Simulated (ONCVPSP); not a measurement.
# K ONCV: all-electron and pseudo phase curves

ONCVPSP 4.0.1 input, shortened (lines: element, Z, core and valence counts, functional; n l f; lmax; l rc ep ncon nbas qcut; lloc lpopt rc5 dvloc0; l nproj debl; icmod fcfact rcfact), LDA (Perdew-Wang 92), scalar-relativistic:

```
  K 19.00    3    3  -001012      upf
    1    0    2.00
    2    0    2.00
    2    1    6.00
    3    0    2.00
    3    1    6.00
    4    1    1.00
    3
    0    1.35    0.00    3    7    5.00
    1    2.95    0.00    4    7    4.90
    2    2.30    0.35    4    7    4.50
    3    2.30    0.26    5    9    5.00
    4    5    1.05    3.00
    0    2    1.80
    1    2    2.70
    2    2    1.30
    3    2    3.80
    2    0.45    1.10
```

The phase is arctan(r·R′/R) of the radial function R(r), unwrapped; energies in Ha, scanned from -3 to 5 Ha. A pole is an energy at which the radial function vanishes at the test radius. The pseudo phase is shifted by a multiple of π to meet the all-electron one at the reference energy, and phase errors are pseudo minus all-electron; the curves can meet again beyond the range given. Levels narrower than the energy grid can be missing from the lists of poles.

**Question.** For each channel, where are the poles, and over which energies does the pseudopotential scatter like the atom?

**Answer.**

```csv
channel,radius (bohr),reference energy (Ha),"poles, all-electron","poles, pseudo",unbroken range about the reference energy with phases within 0.05 rad,phase error 1 Ha above the reference energy (rad)
s,1.37,-1.35,1.06,1.06,below 5.0,+0.000
p,2.99,-0.05,"-0.69, 1.48, 4.87","-0.69, 1.52",below 2.3,+0.003
d,2.34,0.35,"0.52, 3.56","0.52, 3.51",the whole range,-0.001
f,2.34,0.26,2.76,2.75,the whole range,-0.001
```

Phases in the d channel:

```
E (Ha)  all-electron  pseudo
 -2.98         1.359   1.358
 -2.54         1.337   1.336
 -2.10         1.307   1.306
 -1.66         1.264   1.262
 -1.22         1.192   1.189
 -0.78         1.041   1.037
 -0.34         0.507   0.498
  0.10        -1.085  -1.086
  0.54        -1.587  -1.587
  0.98        -1.876  -1.877
  1.42        -2.644  -2.645
  1.86        -4.107  -4.108
  2.30        -4.461  -4.463
  2.74        -4.590  -4.592
  3.18        -4.663  -4.668
  3.62        -4.720  -4.726
  4.06        -4.774  -4.783
  4.50        -4.841  -4.856
  4.94        -4.957  -4.987
```

The ONCVPSP run behind this took 5.4 s of wall time on one thread (processor not recorded).
